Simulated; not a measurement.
The gradient vanishes at this geometry of C5H7N, reached from a start meant as C5H7N.

```xyz
13

C     -1.6165     1.1731     0.3601
C      0.3730     0.0759    -0.0134
C     -0.4669    -0.9601    -0.1577
C     -1.8188    -0.3234     0.0741
N      1.8648    -0.0653    -0.1560
C     -0.2522     1.3370     0.2886
H      2.2055     0.5430    -0.9038
H      2.3291     0.2208     0.7088
H      2.1244    -1.0287    -0.3684
H     -0.2238    -1.9909    -0.3839
H     -2.3471    -0.7924     0.9126
H     -2.4781    -0.4491    -0.7928
H      0.3066     2.2599     0.4319
```
Charge 0, spin multiplicity 1.

Q: A frequency calculation with B3LYP (VWN5)-D3(BJ)/def2-TZVP, restricted follows. What does it show?

A: Minimum. Modes (cm⁻¹): 122, 208, 301, 303, 570, 572, 641, 704, 765, 828, 832, 886, 908, 940, 1035, 1104, 1112, 1179, 1221, 1322, 1357, 1395, 1423, 1626, 1628, 1671, 3017, 3041, 3097, 3170, 3378, 3438, 3482. The finite-difference Hessian keeps the D3 coordination weights fixed. Another start of this set ends 4.31 eV lower at this level (the intended structure, SMILES CC1=CCN=C1; Cs).
